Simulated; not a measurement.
Reactions of `C=CB(Cl)Cl`.

Gas-phase electronic energies from the program, PBE0-D4/def2-TZVP geometries. CCSD(T)/CBS is the MP2 limit (def2-TZVPP, def2-QZVPP) plus CCSD(T) − MP2 in def2-TZVPP, frozen cores. This one scheme is used for every species. DFT in def2-TZVPP. Elements past krypton have def2 core potentials. For Sn outer-core shells are correlated without core-valence functions, which leaves a few kJ/mol of doubt a bond. One conformer a species, not always the lowest.

```csv
reaction,r2SCAN-D4 (eV),MP2/CBS(def2) (eV),ωB97M-V (eV)
`C=CB(Cl)Cl` + `CCO` → `CCOB(Cl)Cl` + `C=C`,-1.15,-1.14,-1.18
`C=CB(Cl)Cl` + `CC(C)CCCl` → `CC(C)CB(Cl)Cl` + `C=CCCl`,0.13,0.14,0.13
`C=CB(Cl)Cl` + `[OH][SnH3]` → `C=C[O][SnH3]` + `ClBCl`,0.71,0.84,0.74
`C=CB(Cl)Cl` + CH₃OH → `COB(Cl)Cl` + `C=C`,-1.13,-1.10,-1.15
`C=CB(Cl)Cl` + `C#CNC` → `CNB(Cl)Cl` + `C#CC=C`,-1.52,-1.60,-1.50
`C=CB(Cl)Cl` + `F[Si](F)(F)CS` → `F[Si](F)(F)B(Cl)Cl` + `C=CCS`,0.86,0.90,0.89
`C=CB(Cl)Cl` + `N=C=O` → `O=C=NB(Cl)Cl` + `C=C`,-0.71,-0.70,-0.71
`C=CB(Cl)Cl` + CH₃SH → `CSB(Cl)Cl` + `C=C`,-0.57,-0.59,-0.53
`C=CB(Cl)Cl` + `FC(F)(F)S` → `C=CSC(F)(F)F` + `ClBCl`,0.60,0.64,0.64
```

Task: Give the CCSD(T)/CBS values in the same order. (An estimate is asked.)

Result: the program gave: -1.15, 0.14, 0.78, -1.12, -1.57, 0.85, -0.69, -0.55, 0.64 eV.

Largest T1 diagnostic: 0.018, for `N=C=O`.

Wall times of runs on species here: PBE0-D4/def2-TZVP vibrational analysis (19 runs), 7.5 s to 3.4 min each. They ran on 2 to 4 threads of various AMD EPYC, Arm Neoverse and Intel Xeon processors (where recorded), plus one NVIDIA H100 GPU for one of the runs. Some shared hosts and GPUs; development build.
